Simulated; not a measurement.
The gradient vanishes at this geometry of TiF2Cl2.

```xyz
5

Ti     0.0833     0.0833     0.0110
F      1.8719     0.0944     0.1113
F      0.0944     1.8719     0.1113
Cl    -2.1678     0.1181    -0.1168
Cl     0.1181    -2.1678    -0.1168
```
Charge 0, spin multiplicity 1.

A frequency calculation with PBE/def2-TZVP, restricted as run follows. What does it show?

First-order saddle, 163i cm⁻¹. Harmonic wavenumbers (cm⁻¹): 163i, 75, 168, 197, 284, 355, 399, 669, 693. The lowest imaginary mode moves mainly F2, F3. Stepping along it and relaxing lowers the energy by 2.31 eV: the bonds are kept, in a shape that is tetrahedral (that point against this one: Cl–Ti 2.19 against 2.25 Å; sorted bond angles differing by up to 69°), and the point group is then C2v (minimum).
